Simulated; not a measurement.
Reactions of C3H6OSe, SMILES `C=C[Se]CO`.

Isolated molecules relaxed with PBE0-D4/def2-TZVP; ΔE leaves out vibrations. CBS: MP2 limit from def2 TZ/QZ plus the TZ coupled-cluster correction, frozen cores. This one scheme is used for every species. DFT in def2-TZVPP. B3LYP here is the variant with VWN-RPA as its local correlation; programs differ in this. For Ge, Se outer-core shells are correlated without core-valence functions, which leaves a few kJ/mol of doubt a bond. Scalar relativity is left out up to krypton. Each species was taken in one conformer, which may not be the lowest.

```
                                               reaction  B3LYP-D4 (kcal/mol)
          `C=C[Se]CO` + propene → `C=CC[Se]C=C` + CH₃OH                  1.8
     `C=C[Se]CO` + `C[SiH3]` → `C=C[Se][SiH2]C` + CH₃OH                -20.8
                 `C=C[Se]CO` + BH₃ → `B[Se]C=C` + CH₃OH                -31.3
  `C=C[Se]CO` + `CC[SiH2]C` → `C=C[Se][SiH2]C` + `CCCO`                -16.1
                             `C=C[Se]CO` → `CC1OC[Se]1`                  3.9
     `C=C[Se]CO` + `[SiH3]S` → `C=CS[SiH3]` + `OC[SeH]`                  1.9
          `C=C[Se]CO` + `N=CBO` → `C=C[Se]C=N` + `OBCO`                 -0.4
             `C=C[Se]CO` + ethane → `C=C[Se]CC` + CH₃OH                  2.1
      `C=C[Se]CO` + `COB(C)S` → `C[Se]CO` + `C=COB(C)S`                 -5.4
`C=C[Se]CO` + `C=[N][GeH3]` → `C=C[Se][GeH3]` + `C=NCO`                -13.7
```

(1) Give the CCSD(T)/CBS values in the same order. (An estimate is asked.)

Largest T1 diagnostic: 0.014, for `N=CBO`.

Answers

(1) Computed: 1.3, -21.9, -32.3, -17.5, 2.1, 2.7, 1.4, 1.2, -4.6, -13.6 kcal/mol.

Wall-clock times of runs on species here (4 to 14 atoms): PBE0-D4/def2-TZVPP single point (25 runs), 0.45 to 9.5 s each on 2 to 4 threads, plus one NVIDIA H100 GPU for 3 of the runs; PBE0-D4/def2-TZVP vibrational analysis (19 runs), 3.5 s to 8.1 min each on 2 to 4 threads. They ran on various AMD EPYC, Arm Neoverse and Intel Xeon processors (where recorded). Some hosts and some GPUs were shared, and the program was a development build.
